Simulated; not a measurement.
Reactions of CH6B2O, SMILES `CBBO`.

Isolated molecules relaxed with PBE0-D4/def2-TZVP; ΔE leaves out vibrations. CBS: MP2 limit from def2 TZ/QZ plus the TZ coupled-cluster correction, frozen cores. This one scheme is used for every species. Triplets are unrestricted, without spin–orbit coupling. Elements past krypton have def2 core potentials. For In, Sn, Te outer-core shells are correlated without core-valence functions, which leaves a few kJ/mol of doubt a bond. One conformer a species, not always the lowest.

```
                                            reaction  CCSD/CBS(def2) (kJ/mol)  HF/CBS(def2) (kJ/mol)
     `CBBO` + `[CH3][AlH2]` → `OB[CH2][AlH2]` + `BC`                      -58                    -60
                    `CBBO` + H₂Te → `CB[TeH]` + `BO`                     -108                    -97
                   `CBBO` + `N#CO` → `N#COBO` + `BC`                     -157                   -177
                  `CBBO` → `[CH2]` (triplet) + `BBO`                      467                    324
                     `CBBO` + ethane → `CCBBO` + CH₄                        0                      6
   `CBBO` + `[NH2][InH2]` → `CB[BH][InH][NH2]` + H₂O                      101                    133
`CBBO` + `[OH][SnH2][OH]` → `BBO` + `C[O][SnH2][OH]`                      107                     89
                    `CBBO` + H₂Te → `OB[TeH]` + `BC`                      -78                    -76
                           `CBBO` + H₂ → `BBO` + CH₄                      -29                    -50
                           `CBBO` + H₂ → `BBC` + H₂O                       95                     88
```

Problem. Give the CCSD(T)/CBS values in the same order. (Best estimate.)

Solution. Computed: -59, -112, -156, 478, -1, 97, 108, -81, -25, 100 kJ/mol.

Largest T1 diagnostic: 0.016, for `[NH2][InH2]`.

Wall times of runs on species here (2 to 13 atoms): PBE0-D4/def2-TZVP relaxation (22 runs), 0.15 to 91 s each on 2 to 4 threads, plus one NVIDIA H100 GPU for one of the runs; PBE0-D4/def2-TZVP vibrational analysis (20 runs), 0.15 s to 2.6 min each on 2 to 4 threads. They ran on various AMD EPYC, Arm Neoverse and Intel Xeon processors (where recorded). Some hosts and some GPUs were shared, so the times are rough. The program was a development build.
